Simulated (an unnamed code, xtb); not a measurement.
One start relaxed at several levels (xtb for GFN2-xTB, else the unnamed code in def2-TZVP; the unnamed code runs restricted): Al2(mu-H)2(OH)4 (drawn as two HAl(OH)2 units side by side, each hydride on one Al: bonds 1 Al–Al by distance, 2 Al–H, 4 Al–O, 4 H–O; with both bridges closed there are 4 Al–H), all coordinates scaled by 1.25.

```xyz
12

Al     0.0180     1.1261    -1.1217
Al    -0.0120    -1.1208     1.1362
H     -1.4497     0.2269     0.5054
O      0.4129     3.0291    -0.4857
H      0.6255     4.1002    -0.0357
O     -0.7217     0.5413    -2.9373
H     -1.0948     0.0566    -3.9453
H      1.4645    -0.1949    -0.4635
O      0.7682    -0.5942     2.9512
H      1.2128    -0.1341     3.9434
O     -0.4589    -3.0034     0.4721
H     -0.7646    -4.0327    -0.0190
```
Charge 0, spin multiplicity 1.

Bonds are judged by distance (1.2 times the sum of covalent radii, 1.32 for bridging hydrogen, 1.5 where pieces are held stiffly; atoms across a flat four-ring of two O, N, S or halogen bridges, and doubly bridged s-block atoms, are not joined).

| level | first stationary point | lowering from it (kcal/mol) | final structure | point group | Al–Al bonds (Å) | Al–O bonds (Å) | Al–H bonds (Å) | lowest mode (cm⁻¹) | rough cost (core-s, shared machine) |
|---|---|---|---|---|---|---|---|---|---|
| GFN2-xTB | minimum | 0.0 | same bonds as drawn (each hydride stays on one Al; bridges not closed) | C2h | 2.629 | 1.638 | 1.561 | 34 | - |
| PBE0-D3(BJ) | minimum | 0.0 | formed Al–H, Al–H, closing both bridges (bonds: 1 Al–Al, 4 Al–H, 4 Al–O, 4 H–O) | Ci | 2.561 | 1.688 to 1.690 | 1.728 to 1.745 | 42 | 1000 |
